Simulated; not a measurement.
All-electron atom: Pa79+ in [Ne] 3s2.

Method: scalar-relativistic Kohn-Sham, PBEsol, spin-polarised, spherical densities, finite nucleus; Fermi nuclear charge, rms radius 5.6995 fm; computed with a radial shooting solver on a logarithmic mesh with Libxc functionals.

Energy parts (eV):
total: -503413.85
kinetic: 620659.19
electron-nucleus: -1152517.43
Hartree: 33485.83
exchange-correlation: -5041.44

Orbitals (lengths in bohr, moments of r in powers of bohr; r(max) is where P^2 peaks):
orbital  occ.  eigenvalue (eV)    r(max)
1s          2        -120665.4  0.008291
2s          2        -28437.19   0.04884
2p          6        -24999.23   0.04146
3s          2        -11631.41    0.1323

The highest occupied level is 3s at -11631.4 eV. The density falls to 0.001 e/bohr^3 at r = 0.41 bohr. For comparison, the ionisation energy in NIST's Atomic Spectra Database is 11660 eV (theoretical). In exact Kohn-Sham theory the highest level is minus the ionisation energy, but local and semilocal functionals leave it too shallow, through self-interaction and a potential that decays too fast; potentials with the right tail come closer.

Beside tabulated values, note that scalar-relativistic runs lack spin-orbit coupling.

Time and hardware: the calculation behind this needed 0.09 s on one thread (processor not recorded).
